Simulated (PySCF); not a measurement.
Predicted spectroscopic data

One computed conformer, rapidly exchanging positions averaged, gas phase, non-relativistic. GIAO PBE0/pcSseg-1 shieldings; spin–spin couplings from B3LYP/pcJ-1 (spin–dipole term left out of most H,H and C,H couplings); structure optimised with GFN2-xTB; PySCF 2.14.

δ = σ(ref) − σ, references computed at the same level: TMS for $^{1}$H and $^{13}$C. Multiplet labels drop J under 1 Hz and among equivalent protons, and merge close values. Unscaled 3J(H,H) run several per cent high. Where no couplings were computed, multiplicities follow the n + 1 count of equivalent neighbours, and m marks all less simple cases (inequivalent or close neighbours, rings, F or P nearby). Shifts are as computed. Against solution values, carbons near 30 ppm lie about +3 ppm off and those near 130 ppm about +5 ppm. Of 1211 compounds with measured shifts, 218 miss one by over three times the rms of a fit or turn the order of signals round; such compounds aren't used in these exercises.

**1.** `N1(CC#C)N=CC([SiH3])=N1`, C$_{5}$H$_{7}$N$_{3}$Si. $^{1}$H NMR (400 MHz, computed): δ 7.86 (s, 1H), 5.28 (d, 2H), 4.57 (s, 3H), 1.84 (t, 1H). $^{13}$C{$^{1}$H} NMR (computed): δ 147.5 (CH), 141.0 (C), 82.6 (C), 82.0 (CH), 45.4 (CH2).

**2.** SMILES C#Cc1nnc(C)n1[SiH3], C$_{5}$H$_{7}$N$_{3}$Si. $^{1}$H NMR (400 MHz, computed): δ 5.09 (s, 3H), 3.20 (s, 1H), 2.66 (s, 3H). $^{13}$C{$^{1}$H} NMR (computed): δ 156.6 (C), 146.2 (C), 94.9 (CH), 78.4 (C), 14.1 (CH3).

**3.** `N#Cc1cccoc1=O`, C$_{6}$H$_{3}$NO$_{2}$. $^{1}$H NMR (400 MHz, computed): δ 7.89 (m, 1H), 7.87 (m, 1H), 6.29 (m, 1H). $^{13}$C{$^{1}$H} NMR (computed): δ 165.4 (CH), 160.9 (C), 158.9 (CH), 119.7 (C), 110.4 (CH), 108.1 (C).

Wall time of the runs: B3LYP/pcJ-1 indirect spin-spin coupling (12 atoms), 25 s; PBE0/pcSseg-1 NMR shielding (3 runs, 12 to 16 atoms), 20 s to 2.3 min each. They ran on one thread (processor not recorded). Each time covers all that its run computed.
